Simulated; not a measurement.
Someone proposes this structure and relaxes it. Ga(Me)(NH2), ligands placed rigidly round Ga1: bent 120.

```xyz
8

Ga    -0.3329    -0.0697    -1.0392
C      1.5480    -0.0697     0.0467
H      1.8993     0.9526     0.1785
H      2.2513    -0.6309    -0.5653
H      1.4334    -0.5463     1.0180
N     -1.9775    -0.0697    -0.0897
H     -2.7661     0.4494    -0.4714
H     -2.0555    -0.0159     0.9224
```
Charge 0, spin multiplicity 2.

**Question.** Describe the outcome of relaxing it with PBE0/def2-TZVP, unrestricted.

**Answer.** After 22 energy evaluations the energy has fallen by 5.66 kcal/mol and the intended bonds are there, in a shape that is bent, 117°. The end point (C1): not proven a minimum (small imaginary modes left: 13i cm⁻¹).

Final geometry:
Bonds (Å): Ga1–C2 1.997, Ga1–N6 1.833, C2–H3 1.092, C2–H4 1.090, C2–H5 1.093, N6–H7 1.006, N6–H8 1.009; angles (°): C2–Ga1–N6 117.5, Ga1–C2–H3 109.1, Ga1–C2–H4 110.9, Ga1–C2–H5 109.4, H3–C2–H4 108.5, H3–C2–H5 109.3, H4–C2–H5 109.6, Ga1–N6–H7 124.2, Ga1–N6–H8 124.1, H7–N6–H8 111.7.

At the end point <S²> = 0.75. Bonds are judged by distance (1.2 times the sum of covalent radii, 1.32 for bridging hydrogen, 1.5 where pieces are held stiffly; atoms across a flat four-ring of two O, N, S or halogen bridges, and doubly bridged s-block atoms, are not joined).
